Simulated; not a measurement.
Correlation energies from several functionals, in hartree. Species: Fr [Rn] 7s1; Co4+ [Ar] 3d5; P4+ [Ne] 3s1; N [He] 2s2 2p3; Si2+ [Ne] 3s2. All-electron calculation, non-relativistic Kohn-Sham, exchange-only LDA, spin-polarised, spherical densities, point nucleus. Program: a radial shooting solver on a logarithmic mesh with Libxc functionals. Every spin shell is full or empty, so the densities are truly spherical. Functionals are evaluated on that one density, not self-consistently.

functional       Fr      Co4+       P4+         N      Si2+
PW92        -9.0752   -2.0635  -0.93557  -0.42459  -0.96657
VWN5        -9.1111   -2.0739  -0.94037  -0.42699  -0.97120
PZ          -9.0858   -2.0511  -0.93270  -0.41906  -0.96434
Wigner      -4.6653   -1.1430  -0.55024  -0.26674  -0.62316
Chachiyo    -8.9786   -2.0242  -0.92011  -0.41099  -0.94926
PBE         -5.3646   -1.0417  -0.40635  -0.17708  -0.43188
P86         -6.0332   -1.1821  -0.46294  -0.19449  -0.49361
OP (B88)    -4.6117   -1.0369  -0.45177  -0.19229  -0.47839
TPSS        -5.3607   -1.0460  -0.40784  -0.18204  -0.43663
revTPSS     -5.4064   -1.0624  -0.41699  -0.19039  -0.44896
r2SCAN      -5.4181   -1.0406  -0.40910  -0.18084  -0.44127
B95         -6.6718   -1.2556  -0.49610  -0.18921  -0.51630
Tao-Mo      -5.2454  -0.98475  -0.36870  -0.15083  -0.39224

Timing: 5 timed runs behind this needed 0.08 to 0.29 s of wall time each (median 0.1 s), on one thread (processor not recorded).
